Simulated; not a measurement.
PBE against CCSD(T) for CaF. Each level is taken at its own relaxed geometries (where no basis is named, def2-TZVP; correlated levels with the program's default frozen cores; DFT functionals carry a dispersion term only where D3 is named).

The structure compared is the lowest at CCSD(T) among those that both levels reach and that pass the checks made (modes over 15 cm⁻¹, clear bonding, no singlet with degenerate open orbitals and, where defined, T1 under 0.022 for singlets or 0.03 for open shells and <S²> within 0.1 of the pure value). Its geometry at CCSD(T):

```xyz
2

Ca    -0.4848    -0.4821    -0.7227
F      0.4848     0.4821     0.7227
```
Charge 0, spin multiplicity 2.

```csv
quantity,PBE,r2SCAN,B3LYP (VWN5),PBE0,CCSD(T),PBE − CCSD(T)
mean F–Ca bond of the doublet (Å),1.951,1.949,1.962,1.950,1.990,-0.038
highest mode of the doublet (cm⁻¹),586,597,585,593,571,+14
```

Open shells are unrestricted. CCSD(T) started from a stationary point reached with PBE0/def2-TZVP. Multiplicity 4 is left out (unconverged or unlike at the two levels, or too high above the lowest end found). The multiplicity alone is fixed; the levels may sit in different spatial states. 

CCSD(T) is a level with limits of its own, so these are differences from it and not errors. Atoms up to krypton are treated without relativity. Differences are taken before rounding.
Like structures have the same bonds, angles within 12° and torsions within 30°; open shells and d-metal species must also agree within 0.045 Å and 12 % in the top mode, and such a diatomic may not be both longer by over 0.015 Å and stiffer by over 3 % at one level, to screen out the grossest mismatches of electronic state.
CCSD(T): Frozen core orbitals: 6, fewer than the noble-gas cores hold.
Bonds are judged by distance (1.2 times the sum of covalent radii, 1.32 for bridging hydrogen, 1.5 where pieces are held stiffly; atoms across a flat four-ring of two O, N, S or halogen bridges, and doubly bridged s-block atoms, are not joined).
